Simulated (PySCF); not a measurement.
Field gradients at the hydrogen positions

Species: C₄H₈F₃NSi.
Z-matrix (Å and degrees, GFN2-xTB geometry), rows numbered from 1:
```
N 
C   1  1.4566
C   2  1.5145  1  109.01
Si  3  1.8941  2  119.26  1   -59.38
C   3  1.5354  2  118.02  1  -137.10
F   5  1.3835  3  114.75  4  -113.23
C   5  1.5079  3  118.39  4   116.99
F   7  1.3630  5  111.23  3  -136.10
F   7  1.3543  5  111.89  3   -19.00
H   1  1.0150  2  110.13  3   -63.57
H   1  1.0143  2  110.45  3   177.52
H   2  1.1036  1  113.37  3   122.33
H   2  1.0923  1  107.26  3  -118.77
H   3  1.0849  2  112.80  1    87.38
H   4  1.4446  3  117.32  5    97.94
H   4  1.4486  3  117.50  5   -98.22
H   7  1.1016  5  112.56  3   103.43
```

Level: PBE0/pcSseg-1 (PySCF, non-relativistic); Q(2H) = 0.00286 b; rigid geometry, the same for H and D, with no vibrational averaging.

Problem. Rank these positions by the coupling χzz of a deuteron there, largest first.
A. H14 (methine hydrogen)
B. H13 (methylene hydrogen)
C. H12 (methylene hydrogen)
D. H11 (N–H hydrogen)
E. H17 (methine hydrogen)
F. H15 (Si–H hydrogen)

Solution. D (269 kHz), A (215 kHz), B (197 kHz), C (189 kHz), E (179 kHz), F (120 kHz).

Problem. Give the electric field gradient Vzz (the principal value of largest size), its asymmetry and the 2H coupling at each hydrogen.

Solution. 
```json
{"atom": "H10", "bonded to": "N1", "bond length (Å)": "1.015", "Vzz (au)": "0.3976", "η": "0.17", "χzz (kHz)": "267"}
{"atom": "H11", "bonded to": "N1", "bond length (Å)": "1.014", "Vzz (au)": "0.4005", "η": "0.16", "χzz (kHz)": "269"}
{"atom": "H12", "bonded to": "C2", "bond length (Å)": "1.104", "Vzz (au)": "0.2813", "η": "0.03", "χzz (kHz)": "189"}
{"atom": "H13", "bonded to": "C2", "bond length (Å)": "1.092", "Vzz (au)": "0.2932", "η": "0.03", "χzz (kHz)": "197"}
{"atom": "H14", "bonded to": "C3", "bond length (Å)": "1.085", "Vzz (au)": "0.3193", "η": "0.08", "χzz (kHz)": "215"}
{"atom": "H15", "bonded to": "Si4", "bond length (Å)": "1.445", "Vzz (au)": "0.1782", "η": "0.08", "χzz (kHz)": "120"}
{"atom": "H16", "bonded to": "Si4", "bond length (Å)": "1.449", "Vzz (au)": "0.1737", "η": "0.07", "χzz (kHz)": "117"}
{"atom": "H17", "bonded to": "C7", "bond length (Å)": "1.102", "Vzz (au)": "0.2667", "η": "0.03", "χzz (kHz)": "179"}
```

Problem. Average by the element that carries the hydrogen.

Solution. on N: 268 kHz over 2 positions, mean bond length 1.015 Å; on C: 195 kHz over 4 positions, mean bond length 1.096 Å; on Si: 118 kHz over 2 positions, mean bond length 1.447 Å.

Problem. A static deuteron (I = 1) shows a doublet split by (3/2)χ, (3/4)χ(1 + η) and (3/4)χ(1 − η) with the field along z, y and x of the gradient. What are these for H13?

Solution. With |χ| = 197.0 kHz and η = 0.028: 295, 152 and 144 kHz, to first order and without motion.

Isolated species at its GFN2-xTB geometry (one conformer only). GFN2-xTB bond lengths can be off by several hundredths of an ångström, more for odd bonds, and the gradients follow them. The basis is small and wasn't made for field gradients, so the couplings can be 20 % off.

Run time: the PBE0/pcSseg-1 NMR shielding run behind this (17 atoms in its input) took 65 s of wall time on one thread of Arm Neoverse N1, with a peak memory of 0.89 GiB. The host was shared with other jobs, which can slow a run.
